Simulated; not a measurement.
All-electron atom: Sg in [Rn] 5f14 6d4 7s2. All-electron calculation, non-relativistic Kohn-Sham, SOGGA, spin-polarised, spherical densities, point nucleus; open shells are filled with parallel spins first (spin-orbit coupling, left out, can overturn this in heavy ions); relativity is left out, which matters for an element this heavy. Program: a radial shooting solver on a logarithmic mesh with Libxc functionals.

Unscreened Slater integrals over Kohn-Sham orbitals (cm^-1). They are taken over the spin-up orbitals.

integral    value
F0(7s,7s)   53403
F0(7s,6d)   63566
G2(7s,6d)   14164
F0(7s,6p)   66790
G1(7s,6p)  4073.0
F0(7s,5f)   69594
G3(7s,5f)  1993.3
F0(6d,6d)   93554
F2(6d,6d)   48915
F4(6d,6d)   32335
F0(6d,6p)  108040
F2(6d,6p)   53364
G1(6d,6p)   62771
G3(6d,6p)   39070
F0(6d,5f)  119310
F2(6d,5f)   32295
F4(6d,5f)   15503
G1(6d,5f)   11107
G3(6d,5f)  9728.9
G5(6d,5f)  7752.8
F0(6p,6p)  133300
F2(6p,6p)   73149
F0(6p,5f)  159370
F2(6p,5f)   59048
G2(6p,5f)   25818
G4(6p,5f)   20809
F0(5f,5f)  242640
F2(5f,5f)  122950
F4(5f,5f)   81521
F6(5f,5f)   60388

Derived for the open shells (J is the average intra-shell exchange parameter used in DFT+U). 6d: Racah B = F2/49 - 5 F4/441 = 631.7 cm^-1, C = 35 F4/441 = 2566 cm^-1, C/B = 4.06, F4/F2 = 0.661, J = (F2 + F4)/14 = 5804 cm^-1.

Cost: the run behind this needed 0.42 s of wall time on one thread (processor not recorded).
